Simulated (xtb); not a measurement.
xtb input:

```bash
xtb mol.xyz --gfn 2 --sp --chrg 1 --uhf 0
```
mol.xyz:
```
2

Sn    -0.00000000    -0.00000000    -0.29954676
F      0.00000000     0.00000000     1.66414866
```

Question: Which total energy does the run end on?

Answer: -6.41204 Eh (GFN2-xTB).

This state (charge 1, singlet) is run at the relaxed geometry of the species with charge 0 and multiplicity 2.
